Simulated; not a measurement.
MoO2(CH2SiH3)2 (C₂H₁₀MoO₂Si₂) was relaxed with PBE-D4 (def2-SVP) in these states: charge +1 doublet, neutral singlet. The geometries follow in no particular order.

In the def2 sets Mo takes a core potential; there is no spin–orbit coupling.

A:

Cartesian coordinates in Å:
```
Mo -0.3193 -0.3707 -0.0638
O 0.1884 -1.8304 -0.7675
O -1.9715 -0.4423 0.3204
C -0.0209 1.1767 -1.4470
Si -0.9848 1.0914 -3.0814
H -0.2946 2.1179 -0.9154
H 1.0714 1.1885 -1.6693
H -0.6404 -0.1764 -3.8105
H -2.4600 1.1307 -2.8019
H -0.6256 2.2660 -3.9557
C 0.7681 -0.0695 1.7038
Si 0.7749 -1.4816 2.9739
H 1.8179 0.1275 1.3821
H 0.3541 0.8504 2.1772
H -0.6347 -1.8402 3.3516
H 1.4622 -2.6809 2.3865
H 1.5147 -1.0571 4.2171
```

B:

```xyz
17

Mo    0.1171    0.1809   -0.1111
O     1.7737    0.3731    0.1371
O    -0.3531    1.4188   -1.1539
C    -0.8336    0.5722    1.7569
Si   -0.5287    2.3294    2.4216
H    -1.9042    0.3748    1.5075
H    -0.4046   -0.2285    2.4053
H     0.9313    2.5207    2.6941
H    -1.1141    3.3327    1.4751
H    -1.3033    2.3557    3.7342
C    -0.1225   -1.6519   -1.1781
Si    1.0277   -1.8124   -2.6859
H     0.0908   -2.4017   -0.3778
H    -1.2059   -1.6262   -1.4429
H     0.7197   -0.7315   -3.6758
H     2.4544   -1.8386   -2.2296
H     0.6553   -3.1675   -3.2769
```

Question: Judge from the bond lengths which geometry belongs to which state (an estimate).

Answer: A is the neutral singlet (Mo1–C11 2.097 Å, Mo1–C4 2.097 Å, Si12–H17 1.508 Å); B is the charge +1 doublet (Mo1–C11 2.134 Å, Mo1–C4 2.132 Å, Si12–H17 1.525 Å).

Of two timed runs behind this (PBE-D4/def2-SVP relaxation; inputs of 17 atoms), the shorter needed 22 s of wall time and the longer 32 s, on 4 threads of Arm Neoverse V2. Launch command: `dft run in.yaml --threads 4 --pin off --events-out ev --progress --plain --max-ram 4787MiB`. The hosts were shared, and the program was a development build.
